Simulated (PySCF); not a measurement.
Field gradients from PBE0/pcSseg-1 densities (PySCF, non-relativistic) at GFN2-xTB geometries, isolated species, one conformer each; χzz is the principal value of largest magnitude, with Q(14N) = 0.02044 b. GFN2-xTB bond lengths can be off by several hundredths of an ångström, more for odd bonds, and the gradients follow them. With a basis this small, the couplings can be 20 % off.

Question: Rank these 14N sites by the size of the quadrupole coupling, smallest first.
A. N5 (hydrazine nitrogen) in `[CH3:1][CH2:2][CH2:3][NH:4][NH:5][CH:6]1[CH2:7][CH2:8]1`
B. N5 (hydrazine nitrogen) in `[CH2:1]=[CH:2][N:3]([CH3:4])[N:5]([CH3:6])[CH2:7][CH3:8]`
C. N6 (C=N nitrogen) in `[CH3:1][CH2:2][CH2:3][CH2:4]/[CH:5]=[N:6]\[NH:7][CH3:8]`

Answer: C (6.026 MHz), A (6.901 MHz), B (7.324 MHz).

All sites together:

| nucleus | site | Vzz (au) | η | χzz (MHz) |
| --- | --- | --- | --- | --- |
| 14N | N5 (hydrazine nitrogen) in [CH3:1][CH2:2][CH2:3][NH:4][NH:5][CH:6]1[CH2:7][CH2:8]1 | -1.437 | 0.36 | -6.901 |
| 14N | N5 (hydrazine nitrogen) in [CH2:1]=[CH:2][N:3]([CH3:4])[N:5]([CH3:6])[CH2:7][CH3:8] | -1.525 | 0.38 | -7.324 |
| 14N | N6 (C=N nitrogen) in [CH3:1][CH2:2][CH2:3][CH2:4]/[CH:5]=[N:6]\[NH:7][CH3:8] | -1.255 | 0.11 | -6.026 |

Timing: 3 timed runs behind this (PBE0/pcSseg-1 NMR shielding; inputs of 22 atoms) needed 33 s to 2.1 min of wall time each, on one thread of Arm Neoverse V2 (where recorded). Some hosts were shared, so the times are rough.
